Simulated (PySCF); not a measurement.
## C5H9GaO2: core ionisation energies

Compound: GaMe2(malonaldehydate), C₅H₉GaO₂.
Bonds: Ga1–C2, Ga1–C6, Ga1–O10, Ga1–O14, O10–C11, C11–C12, C12–C13, C13–O14. Hydrogens: H3, H4, H5 on C2; H7, H8, H9 on C6; H15 on C11; H16 on C12; H17 on C13.

Method used: delta-SCF UKS SCAN, pcX-2 on the ionised atom, pcseg-1 elsewhere, spin-free X2C (PySCF). Each binding energy is the total energy of the core-ionised species, with the hole localised on one atom, minus that of the ground state; both are solved self-consistently, so orbital relaxation is included.

Question: List the computed XPS lines with their assignment.

Answer: 
| atom(s) | bonded to | level | binding energy (eV) | above the level's lowest (eV) | count |
| --- | --- | --- | --- | --- | --- |
| C2/C6 | 3 H and Ga | C 1s | 289.54 | 0.00 | 2 |
| O10/O14 | C and Ga | O 1s | 537.88 | 0.00 | 2 |
| C12 | 2 C and H | C 1s | 290.34 | +0.80 | 1 |

The listed C 1s values span 0.80 eV, from C2/C6 (bonded to 3 H and Ga) to C12 (bonded to 2 C and H).

Question: What is the longest wavelength that can ionise C 1s of C2/C6 vertically?

Answer: λ = hc/E = 12398.42 eV Å / 289.54 eV = 42.821 Å.

The first atom of each set that the bonding makes equivalent was ionised and stands for the set. The list is incomplete; no value stands for C 1s of C11, C13 (hole states with ⟨S²⟩ of 1 or more are left out). No level of gallium is listed. Isolated species at its PBE0-D3(BJ)/def2-SVP geometry (one conformer only).

The PySCF run behind this (17 atoms in its input) needed 2.4 min on one thread of Intel Xeon at 2.5 GHz, with a peak memory of 0.81 GiB. The host was shared with other jobs.
